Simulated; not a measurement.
Results of a calculation; reference values are marked as such.
All-electron atom: Cn in [Rn] 5f14 6d9.5 7s2 7d0.5 (fractional occupations, a model configuration). Code: a radial shooting solver on a logarithmic mesh with Libxc functionals. Model: scalar-relativistic Kohn-Sham, exchange-only LDA, spin-polarised, spherical densities, point nucleus; open shells are filled with parallel spins first (spin-orbit coupling, left out, can overturn this in heavy ions).

Unscreened Slater integrals over Kohn-Sham orbitals (cm^-1). They are taken over the spin-up orbitals. Empty in this configuration: 7p.

integral    value
F0(7d,7d)   11566
F2(7d,7d)  6375.0
F4(7d,7d)  4241.0
F0(7d,6d)   14609
F2(7d,6d)  392.10
F4(7d,6d)  54.750
G0(7d,6d)  23.831
G2(7d,6d)  26.970
G4(7d,6d)  20.964
F0(7d,7s)   14597
G2(7d,7s)  33.627
F0(7d,6p)   14620
F2(7d,6p)  194.21
G1(7d,6p)  37.845
G3(7d,6p)  24.966
F0(7d,7p)   14541
F2(7d,7p)  1905.4
G1(7d,7p)  730.81
G3(7d,7p)  424.07
F0(6d,6d)  115520
F2(6d,6d)   60626
F4(6d,6d)   40356
F0(6d,7s)   94041
G2(6d,7s)   33541
F0(6d,6p)  134350
F2(6d,6p)   64850
G1(6d,6p)   72105
G3(6d,6p)   45359
F0(6d,7p)   61159
F2(6d,7p)   18644
G1(6d,7p)  9457.7
G3(6d,7p)  7007.5
F0(7s,7s)   83291
F0(7s,6p)  101790
G1(7s,6p)   11688
F0(7s,7p)   58504
G1(7s,7p)   25374
F0(6p,6p)  169380
F2(6p,6p)   92761
F0(6p,7p)   63031
F2(6p,7p)   11742
G0(6p,7p)  1601.0
G2(6p,7p)  2204.0
F0(7p,7p)   48214
F2(7p,7p)   25025

Derived for the open shells (J is the average intra-shell exchange parameter used in DFT+U). 6d: Racah B = F2/49 - 5 F4/441 = 779.7 cm^-1, C = 35 F4/441 = 3203 cm^-1, C/B = 4.11, F4/F2 = 0.666, J = (F2 + F4)/14 = 7213 cm^-1. 7d: Racah B = F2/49 - 5 F4/441 = 82.02 cm^-1, C = 35 F4/441 = 336.6 cm^-1, C/B = 4.10, F4/F2 = 0.665, J = (F2 + F4)/14 = 758.3 cm^-1.

Cost: the run behind this needed 0.6 s on one thread (processor not recorded).
